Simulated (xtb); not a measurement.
I3Ti, doublet, geometry from GFN2-xTB (such geometries of metal compounds can be far from the true shape) (the multiplicity is a formal guess); GFN2-xTB run with xtb.

This input is right and runs as meant.

Input for xtb:
```
$ xtb mol.xyz --gfn 2 --chrg 0 --uhf 1 --json

# file mol.xyz
4

Ti    -0.26398825     0.29094200     0.54074495
I     -1.96538900    -1.56820713    -0.23004499
I      0.02545701     2.17943500    -1.27450510
I      2.04951202    -0.73199625     1.28008992
```

It converges to -13.18559 Eh.

Edit:
```diff
-$ xtb mol.xyz --gfn 2 --chrg 0 --uhf 1 --json
+$ xtb mol.xyz --gfn 2 --chrg 0 --uhf 2 --json
```

Q: What happens when this is run?

A: --uhf was given the multiplicity, not the number of unpaired electrons. The program accepts it and gives the same energy as the correct input, -13.18559 Eh, so here the slip does no harm.

Edit:
```diff
-$ xtb mol.xyz --gfn 2 --chrg 0 --uhf 1 --json
+$ xtb mol.xyz --gfn 2 --chrg 0 --uhf 1 --charge=0 --json
```

Q: What does the program do after this edit?

A: An option is misspelt. The program ignores the option; the run is otherwise unchanged.

Edit:
```diff
 4
-
```

Q: What does the program do after this edit?

A: The XYZ file lacks its comment line. The program stops before any SCF cycle: `-1- Error: Atom number missmatch in xyz file`.

Edit:
```diff
-I     -1.96538900    -1.56820713    -0.23004499
+Ix    -1.96538900   -1.56820713   -0.23004499
```

Q: What happens when this is run?

A: The element symbol of atom 2 was typed as Ix. The program stops before any SCF cycle: `-1- Error: Cannot map symbol to atomic number`.
